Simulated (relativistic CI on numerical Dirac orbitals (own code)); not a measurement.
**Level scheme of Cn XXXVIII**

Method of calculation: Dirac-Coulomb-Breit CI, KLI orbitals optimised for each configuration, QED by a radiative potential, unscaled Slater integrals (own radial code, finite nucleus).

CI space (outside the closed core [Kr] 4d10): 4f14 5s2 5p6 5d7, 4f14 5s2 5p6 5d6 5f, 4f14 5s2 5p5 5d8, 4f14 5s2 5p6 5d6 5g, 4f14 5s2 5p6 5d6 6s, 4f14 5s2 5p5 5d7 5f, 4f14 5s 5p6 5d8, 4f14 5s2 5p6 5d5 5f 6s, 4f14 5s2 5p6 5d6 6p, 4f14 5s2 5p5 5d7 5g, 4f14 5s 5p6 5d7 5f, 4f14 5s2 5p6 5d5 6s 6p, 4f14 5s2 5p6 5d6 6d, 4f14 5s2 5p5 5d7 6s, 4f14 5s2 5p6 5d6 7s, 4f13 5s2 5p6 5d8, 4f14 5s2 5p6 5d5 6s2, 4f14 5s2 5p6 5d4 5f 6s2, 4f14 5s2 5p6 5d4 5g 6s2, 4f14 5s2 5p5 5d5 5f 6s2, 4f14 5p6 5d9, 4f14 5p5 5d10, 4f14 5p5 5d9 5f, 4f14 5p6 5d8 6s, 4f14 5p5 5d9 6s, 4f14 5p5 5d8 5f 6s. Double excitations out of closed p, d and f shells are left out; levels of such configurations are missing from the list, as are those of other unlisted configurations, and high levels can miss mixing partners. These lack a partner that the ground configuration has and come out too high: 4f14 5s2 5p5 5d7 5g, 4f13 5s2 5p6 5d8.

The lowest level is 4f14 5s2 5p6 5d7 4F_9/2, with 54 % of that term; Hund's rules for 4f14 5s2 5p6 5d7 give 4F with J = 9/2, in agreement.

```tsv
No.	Configuration	Term	J	E (cm⁻¹)	%	Landé g	Lifetime (s)
1	4f14 5s2 5p6 5d7	4F	9/2	0	54	1.214	
2	4f14 5s2 5p6 5d7	2P	3/2	34120	49	1.210	
3	4f14 5s2 5p6 5d7	2D	5/2	58937	51	1.214	3.96e-01
4	4f14 5s2 5p6 5d7	4F	7/2	299320	82	1.178	1.46e-06
5	4f14 5s2 5p6 5d7	4F	9/2	317716	39	1.119	2.58e-06
6	4f14 5s2 5p6 5d7	4P	3/2	326371	37	1.052	1.61e-06
7	4f14 5s2 5p6 5d7	4P	5/2	330527	57	1.378	2.75e-06
8	4f14 5s2 5p6 5d7	2P	1/2	335602	50	1.656	2.17e-06
9	4f14 5s2 5p6 5d7	2H	11/2	340696	99	1.087	2.91e-05
10	4f14 5s2 5p6 5d7	2F	7/2	359787	60	1.046	1.19e-05
11	4f14 5s2 5p6 5d7	2F	5/2	367821	56	1.019	6.24e-06
12	4f14 5s2 5p6 5d7	2D	3/2	423444	88	0.812	4.12e-06
13	4f14 5s2 5p6 5d7	4F	5/2	619598	67	1.086	8.06e-07
14	4f14 5s2 5p6 5d7	4P	3/2	629476	37	1.142	9.62e-07
15	4f14 5s2 5p6 5d7	2H	9/2	644747	55	1.009	1.51e-06
16	4f14 5s2 5p6 5d7	4P	1/2	645873	50	1.673	1.26e-06
17	4f14 5s2 5p6 5d7	2G	7/2	650906	47	1.034	1.50e-06
18	4f14 5s2 5p6 5d7	2D	5/2	718114	65	1.169	1.21e-06
19	4f14 5s2 5p6 5d7	2D	3/2	961274	50	0.829	5.98e-07
20	5d6(3F) 5f	4G°	9/2	1641278	18	1.127	4.59e-10
21	5d6(3F) 5f	4F°	7/2	1653283	17	1.187	3.08e-10
22	5p5 5d8(3F)	4G°	11/2	1661627	64	1.219	8.10e-11
23	5p5 5d8(3F)	4G°	11/2	1663824	18	1.159	4.85e-10
24	5p5 5d8(3F)	2D°	5/2	1664272	24	1.161	1.16e-10
25	5d6(3P) 5f	4D°	1/2	1667517	35	0.641	1.19e-10
26	5d6(3P) 5f	4D°	3/2	1674887	26	0.959	4.91e-10
27	5p5 5d8(3F)	4F°	9/2	1680126	34	1.172	2.61e-11
28	5p5 5d8(1D)	2D°	5/2	1680575	23	1.285	6.52e-11
29	5d6(3F) 5f	4P°	3/2	1681770	19	1.533	2.64e-10
30	5d6(3P) 5f	4F°	5/2	1686666	23	1.039	2.93e-10
31	4f14 5s2 5p6 5d6 5f	4H°	13/2	1689134	21	1.108	1.77e-07
32	5p5 5d8(1D)	2F°	7/2	1690100	45	1.237	6.48e-11
33	5d6(3P) 5f	4D°	1/2	1694803	25	0.917	2.92e-11
34	5d6(3P) 5f	2G°	9/2	1702947	22	1.062	3.66e-10
35	5d6(1D) 5f	2G°	7/2	1710432	20	1.055	3.11e-10
36	5d6(3F) 5f	2F°	7/2	1739144	18	1.170	1.95e-11
37	5d6(3P) 5f	2D°	3/2	1746100	23	1.079	2.51e-11
38	5d6(3F) 5f	4H°	13/2	1748532	37	1.162	1.09e-05
39	5d6(1S) 5f	2F°	5/2	1757713	29	0.934	8.34e-11
40	5d6(3F) 5f	4I°	15/2	1758595	42	1.188	2.11e-04
41	5p5 5d8(3F)	2D°	5/2	1780047	36	1.170	1.82e-11
42	5d6(3P) 5f	4G°	11/2	1783977	38	1.194	1.63e-09
43	5p5 5d8(3P)	4D°	7/2	1785707	18	1.279	2.91e-12
44	5d6(3P) 5f	4F°	9/2	1788373	32	1.192	5.32e-09
45	5p5 5d8(1S)	2P°	3/2	1789386	50	1.256	2.74e-11
46	4f14 5s2 5p6 5d6 5f	2G°	9/2	1809445	18	1.193	2.36e-12
47	5d6(3F) 5f	4G°	11/2	1827654	18	1.125	2.05e-12
48	5d6(3P) 5f	4D°	3/2	1831546	27	1.180	2.46e-12
49	5d6(3F) 5f	4P°	1/2	1837750	27	1.317	2.67e-12
50	5d6(1D) 5f	2F°	5/2	1847072	22	1.073	2.45e-12
51	5d6(1S) 5f	2F°	7/2	1859681	29	1.167	8.01e-10
52	5d6(1G) 5f	2D°	3/2	1861095	20	1.332	2.35e-12
53	5d6(1G) 5f	2F°	5/2	1872033	21	1.096	2.21e-12
54	5d6(3P) 5f	4F°	7/2	1878300	21	1.094	2.11e-12
55	5d6(5D) 5f	6G°	7/2	1928863	28	1.044	2.69e-10
56	5d6(5D) 5f	6F°	5/2	1935454	20	1.130	5.43e-11
57	5d6(3H) 5f	4I°	9/2	1938216	21	1.048	3.14e-10
58	5d6(5D) 5f	6D°	3/2	1943031	20	1.282	8.14e-11
59	5d6(5D) 5f	6D°	1/2	1945066	43	2.235	1.12e-10
60	5d6(3G) 5f	4I°	11/2	1952596	32	1.058	3.04e-10
61	5d6(3P) 5f	4F°	3/2	1953304	29	0.665	2.27e-10
62	4f14 5s2 5p6 5d6 5f	4H°	7/2	1955335	21	1.111	5.39e-10
63	5d6(5D) 5f	4F°	9/2	1958743	20	1.129	7.26e-10
64	5d6(3H) 5f	4D°	5/2	1964594	24	1.335	1.93e-10
65	5d6(3H) 5f	4K°	13/2	1965079	22	1.063	3.49e-09
66	5d6(3H) 5f	4G°	11/2	1967605	26	1.084	1.51e-10
67	5p5 5d8(3F)	4F°	7/2	1967846	11	1.125	7.64e-11
68	4f14 5s2 5p6 5d6 5f	4D°	1/2	1970425	21	1.034	3.91e-11
69	5p5 5d8(3F)	4G°	9/2	1971389	38	1.141	4.28e-11
70	5p5 5d8(3F)	4F°	7/2	1977407	14	1.145	7.80e-11
```

Energies count from the lowest computed level; ° marks odd parity; lifetimes are radiative, by E1, M1, E2, M2, E3 decay to levels of this space only; some are left blank where a channel outside the calculation adds to the decay or the decay crosses a small, uncertain gap. Percentages are summed over parent terms; the parents shown are those of the largest component, closed shells are left out there.

The mean weight of the leading LS term, summed over parents, in these 70 levels is 35 %, and that of the leading jj configuration (from the same eigenvectors) 82 %, so jj coupling describes them better and the LS labels are nominal.

At this charge energies of transitions that change n are usually good to better than 1 %, and those within a shell (Δn = 0) to a few per cent. Terms inside the open d or f shell come out 10 to 20 % too wide with unscaled integrals.

LS names give the leading component of a level, which can be under half, so a name can repeat, a term be missing and a line seem to break the LS rules.

Run time: the calculation behind this took 13 s (wall time) on one thread of AMD EPYC 7R43 (Zen 3). The host was shared, so the time is rough.
